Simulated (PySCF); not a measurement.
Compound: C₃H₈F₃PSi₂.
SMILES: `FC(F)(F)[C@@H]1[C@H]([SiH3])P1[SiH3]`

A linear-response calculation (PySCF, def2-SVPD basis, gas phase, vertical, core orbitals frozen in the response) gave these numbers; the functional is withheld.

Orbital energies (eV): HOMO-3 -9.65, HOMO-2 -9.14, HOMO-1 -8.33, HOMO -7.68, LUMO -0.75, LUMO+1 -0.29, LUMO+2 0.00.

```
state  E (eV)       f  main configurations (H = HOMO, L = LUMO)
   S1    5.49  0.0050                                 H→L (98%)
   S2    6.35   0.050                  H→L+1 (75%), H-1→L (17%)
   S3    6.44   0.011                               H→L+2 (89%)
   S4    6.68   0.049                H-1→L+1 (76%), H-1→L (14%)
   S5    6.77   0.282   H-1→L (52%), H→L+1 (16%), H-1→L+1 (15%)
   S6    7.08   0.039                H→L+3 (53%), H-1→L+2 (26%)
```

Triplets (Tamm–Dancoff): T1 4.79 eV, H→L (94%); T2 5.20 eV, H-1→L (61%), H→L+1 (27%); T3 5.30 eV, H→L+1 (53%), H-1→L (32%); T4 5.96 eV, H→L+2 (80%), H→L+1 (10%).

Vertical ionisation energy by ΔSCF with the same functional: 9.43 eV. Mean static polarisability: 120.6 au.

Question: Which of these was used?
A. PBE0
B. wB97X-D
C. HF
D. PBE

Answer: A. PBE0 is a global hybrid with 25% exact exchange. In this run −ε(HOMO) = 7.68 eV differs from the ΔSCF value by -1.76 eV, and S1 differs from the orbital gap of 6.92 eV by -1.43 eV. The ratio −ε(HOMO)/IP is 0.81. Usual ranges for neutral molecules in this basis: 0.7 to 0.83 with PBE0, 0.5 to 0.7 with PBE, 0.89 to 0.99 with wB97X-D; Hartree–Fock can't fall below 1, since the ion's relaxation only lowers the ΔSCF value. The other options: PBE, a GGA without exact exchange; HF, time-dependent Hartree–Fock, 100% exact exchange; wB97X-D, range-separated, 22% exact exchange at short range and 100% at long range (ω = 0.2 bohr⁻¹).

The calculation used PySCF 2.14.0, density-fitted response routines, TDDFT PBE0/def2-SVPD, vertical, gas phase, core orbitals frozen in the response. Isolated species at its PBE0-D3(BJ)/def2-SVP geometry, gas phase.

Hardware: Arm Neoverse V2, one thread, no GPU, shared host with 96 logical CPUs at a one-minute load of 68. Cost: 4.0 min, 1.2 GiB resident at most.
